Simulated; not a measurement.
All-electron atom: Th I in [Rn] 6d1.5 7s2 7p0.5 (fractional occupations, a model configuration).

Calculated with a radial shooting solver on a logarithmic mesh with Libxc functionals: Dirac Kohn-Sham, PBE, spin-unpolarised, spherical densities, point nucleus; open shells fill j = l - 1/2 first.

Energy parts (hartree):
part                       energy
total                 -26536.5126
kinetic                32189.5838
electron-nucleus      -68193.2166
Hartree                 9926.6209
exchange-correlation    -459.5007

Orbitals (lengths in bohr, moments of r in powers of bohr; <r^-3> diverges for s and p1/2; r(max) is where P^2 peaks):
| orbital | occ. | eigenvalue (hartree) | r(max) | <r^-3> | small-component weight |
|---|---|---|---|---|---|
| 1s1/2 | 2 | -4035.727 | 0.008434 | - | 1.21e-01 |
| 2s1/2 | 2 | -747.5263 | 0.05016 | - | 2.84e-02 |
| 2p1/2 | 2 | -720.1189 | 0.03601 | - | 2.85e-02 |
| 2p3/2 | 4 | -593.8892 | 0.04469 | 32620 | 2.43e-02 |
| 3s1/2 | 2 | -187.3256 | 0.1414 | - | 9.73e-03 |
| 3p1/2 | 2 | -174.9186 | 0.1311 | - | 9.67e-03 |
| 3p3/2 | 4 | -146.0054 | 0.1484 | 8013 | 8.44e-03 |
| 3d3/2 | 4 | -126.2762 | 0.1144 | 1422 | 8.33e-03 |
| 3d5/2 | 6 | -120.3471 | 0.1190 | 1108 | 8.02e-03 |
| 4s1/2 | 2 | -47.11049 | 0.3154 | - | 3.49e-03 |
| 4p1/2 | 2 | -41.56720 | 0.3116 | - | 3.39e-03 |
| 4p3/2 | 4 | -34.11582 | 0.3455 | 2085 | 2.92e-03 |
| 4d3/2 | 4 | -25.26248 | 0.3337 | 345.1 | 2.71e-03 |
| 4d5/2 | 6 | -23.88519 | 0.3436 | 261.9 | 2.59e-03 |
| 4f5/2 | 6 | -12.27418 | 0.2942 | 63.47 | 2.25e-03 |
| 4f7/2 | 8 | -11.92308 | 0.2986 | 59.56 | 2.20e-03 |
| 5s1/2 | 2 | -10.39191 | 0.6608 | - | 1.09e-03 |
| 5p1/2 | 2 | -8.28498 | 0.6821 | - | 9.98e-04 |
| 5p3/2 | 4 | -6.57858 | 0.7538 | 475.9 | 8.41e-04 |
| 5d3/2 | 4 | -3.50346 | 0.8216 | 63.99 | 6.56e-04 |
| 5d5/2 | 6 | -3.25243 | 0.8455 | 47.96 | 6.21e-04 |
| 6s1/2 | 2 | -1.70866 | 1.414 | - | 2.68e-04 |
| 6p1/2 | 2 | -1.10163 | 1.547 | - | 2.14e-04 |
| 6p3/2 | 4 | -0.81253 | 1.732 | 78.14 | 1.69e-04 |
| 7s1/2 | 2 | -0.17832 | 3.496 | - | 3.91e-05 |
| 6d3/2 | 1.5 | -0.14677 | 2.350 | 5.291 | 7.16e-05 |
| 6d5/2 | 0 | -0.12670 | 2.455 | 3.755 | 6.44e-05 |
| 7p1/2 | 0.5 | -0.07478 | 4.334 | - | 2.22e-05 |
| 7p3/2 | 0 | -0.05102 | 4.970 | 6.215 | 1.64e-05 |

The highest occupied level is 7p1/2 at -2.035 eV. The configuration is held as typed, so some empty levels lie below it. Summed over all electrons, <r^2> = 116.5 bohr^2, which gives a Langevin (diamagnetic) susceptibility term of -92.3 x 10^-6 cm^3/mol. The density falls to 0.001 e/bohr^3 at r = 5.57 bohr.

The calculation behind this needed 0.29 s of wall time on one thread (processor not recorded).
